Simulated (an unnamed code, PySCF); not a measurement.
C3H6GeO, SMILES [GeH3][O]CC#C. Atoms are numbered in the order given.

```xyz
11

C      3.6065     0.3398     0.7793
C      2.5120     0.4006     0.2601
C      1.1982     0.4851    -0.3827
O      0.2260    -0.1807     0.4032
Ge    -1.4788    -0.2299    -0.1550
H      4.5725     0.2825     1.2437
H      0.9413     1.5552    -0.5214
H      1.2718     0.0403    -1.3961
H     -2.2063    -1.0186     0.9359
H     -2.0128     1.2118    -0.2831
H     -1.5443    -0.9373    -1.5245
```

Geometry: TPSSh-D3(BJ)/def2-SVP. The structure was generated by enumeration, and PubChem lists no compound with its InChIKey, so it may never have been made. One conformer was computed; it need not be the lowest.

Two levels are set side by side: PBE-D3(BJ)/def2-SVP (unnamed code) and TPSSh-D3(BJ)/def2-SVP (PySCF). Each level has its own optimised geometry; the coordinates shown are those of the second. Frequencies come from the Hessian of PySCF at each geometry. Differences are taken from unrounded values.

```csv
quantity,TPSSh-D3(BJ)
mean bond length (Å),1.380
bond C1–C2 (Å),1.213
bond C2–C3 (Å),1.465
bond C3–O4 (Å),1.416
bond O4–Ge5 (Å),1.795
bond C1–H6 (Å),1.073
bond C3–H7 (Å),1.109
bond C3–H8 (Å),1.109
bond Ge5–H9 (Å),1.530
bond Ge5–H10 (Å),1.543
bond Ge5–H11 (Å),1.543
highest harmonic wavenumber (cm⁻¹),3473
mean harmonic wavenumber (cm⁻¹),1207
zero-point energy (kcal/mol),46.59
```

Q: What does PBE-D3(BJ) give, and how far is it from TPSSh-D3(BJ)? (An estimate is asked for; the answer gives what the named calculation found.)

A: 
```tsv
quantity	PBE-D3(BJ)	PBE-D3(BJ) minus TPSSh-D3(BJ)
mean bond length (Å)	1.389	0.009
bond C1–C2 (Å)	1.222	0.009
bond C2–C3 (Å)	1.464	-0.001
bond C3–O4 (Å)	1.419	0.002
bond O4–Ge5 (Å)	1.810	0.015
bond C1–H6 (Å)	1.081	0.008
bond C3–H7 (Å)	1.120	0.011
bond C3–H8 (Å)	1.120	0.011
bond Ge5–H9 (Å)	1.542	0.012
bond Ge5–H10 (Å)	1.556	0.013
bond Ge5–H11 (Å)	1.556	0.013
highest harmonic wavenumber (cm⁻¹)	3408	-65
mean harmonic wavenumber (cm⁻¹)	1168	-39
zero-point energy (kcal/mol)	45.10	-1.50
```

GGA bonds tend to be longer and softer than those of functionals with exact exchange. Differences between two approximate levels are no errors against the true value.
